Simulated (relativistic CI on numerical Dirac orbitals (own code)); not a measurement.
Radial Dirac CI calculation of Hs⁺.

Command:

```sh
python run_levels.py task.json out
```

Input:

```
atom Hs  Z=108  charge=1  electrons=107
nucleus A=269  rms_radius_fm=5.9666
hamiltonian dirac-coulomb  breit=on  qed=on  c_scale=1.25
orbitals kli  potential=per-configuration
slater_scale 1
correlation none
mixing on
grid step=0.0125 r_max=161.8
scf mixing=0.4 start=green max_iterations=20 tolerance=2e-08 node_fill=0.05
configurations
  [Rn] 5f14 6d5 7s2
  [Rn] 5f14 6d6 7s
  [Rn] 5f14 6d7
end
```

Output:

```
SCF 1: [Rn] 5f14 6d5 7s2
 iter      energy (Ha)   residual   last orbital (Ha)
    1    -40401.625042   2.04e+00     -0.93673
    2    -40424.931188   8.42e-01     -0.61373
    3    -40426.925044   3.71e-01     -0.56504
    4    -40427.348874   7.53e-02     -0.57904
    5    -40427.348596   1.44e-02     -0.57050
    6    -40427.349016   4.37e-03     -0.56820
    7    -40427.350219   1.86e-03     -0.56909
    8    -40427.350023   5.98e-04     -0.56876
    9    -40427.349945   6.15e-05     -0.56863
   10    -40427.349936   8.54e-07     -0.56863
   11    -40427.349936   5.60e-07     -0.56863
   12    -40427.349935   4.05e-08     -0.56863
   13    -40427.349935   5.37e-09     -0.56863
SCF 2: [Rn] 5f14 6d6 7s
 iter      energy (Ha)   residual   last orbital (Ha)
    1    -40400.802525   2.11e+00     -0.93673
    2    -40425.025279   8.39e-01     -0.59858
    3    -40426.997399   3.74e-01     -0.54643
    4    -40427.431102   7.93e-02     -0.55916
    5    -40427.431394   1.42e-02     -0.54987
    6    -40427.432567   3.49e-03     -0.54826
    7    -40427.433733   3.08e-03     -0.54910
    8    -40427.433281   2.13e-04     -0.54854
    9    -40427.433275   5.83e-05     -0.54847
   10    -40427.433266   7.31e-06     -0.54846
   11    -40427.433267   4.10e-07     -0.54846
   12    -40427.433267   1.79e-08     -0.54846
SCF 3: [Rn] 5f14 6d7
 iter      energy (Ha)   residual   last orbital (Ha)
    1    -40399.875266   2.14e+00     -1.53162
    2    -40425.044687   8.37e-01     -0.68954
    3    -40427.022359   3.75e-01     -0.56880
    4    -40427.458796   8.56e-02     -0.60024
    5    -40427.461648   1.45e-02     -0.58055
    6    -40427.462784   5.75e-03     -0.58147
    7    -40427.464779   6.13e-03     -0.58488
    8    -40427.464104   1.60e-03     -0.58356
    9    -40427.463845   1.69e-04     -0.58295
   10    -40427.463867   6.65e-06     -0.58302
   11    -40427.463868   2.80e-07     -0.58303
   12    -40427.463868   1.28e-08     -0.58303
orbital energies (Ha): 5f5/2 -2.3127  5f7/2 -2.2029  6s -3.5171  6p1/2 -2.4889  6p3/2 -1.9404  6d3/2 -0.6657  6d5/2 -0.6144  7s -0.5686
configuration averages (Ha): Dirac-Coulomb, Breit, QED
  6d5 7s2                     -40427.349935   39.985492   32.562559
  6d6 7s                      -40427.433267   39.984933   32.561536
  6d7                         -40427.463868   39.984395   32.560597
levels: no., configuration, term, J, E (cm-1), weight
   1 6d6 7s                 6D   9/2              0.0  0.82
   2 6d6 7s                 6D   5/2           4091.7  0.49
   3 6d6 7s                 6D   7/2           4255.7  0.90
   4 6d6 7s                 6D   3/2           6117.0  0.63
   5 6d7                    4F   9/2           6763.1  0.73
   6 6d6 7s                 6D   1/2           7533.6  0.77
   7 6d6 7s                 6D   5/2           9022.4  0.32
   8 6d7                    4F   3/2          10791.7  0.24
   9 6d7                    4F   7/2          11562.8  0.73
  10 6d7                    4F   5/2          12921.9  0.45
  11 6d7                    4P   3/2          13260.3  0.34
  12 6d7                    4P   1/2          15738.8  0.45
  13 6d6 7s                 4D   7/2          16803.0  0.21
  14 6d7                    2G   9/2          17515.2  0.25
lowest total energy -40355.053161 Ha
end: converged
```

Against the reference input this run has: speed of light × 1.25, iteration limit 20. The reference run ends at -42718.874368 Ha with Breit and QED terms. With a changed speed of light or nuclear radius the levels are not those of the real ion, and the QED model is not rescaled.

With so few configurations and no correlation, terms lie too far apart (by 10 to 50 % or more near neutrality), their order can be wrong, and levels of other configurations are missing. Terms and fine structure of an open d or f shell near neutrality can be off by tens of per cent either way.

Run time about 0.5 s of CPU on one thread of Neoverse-V2 (shared host).
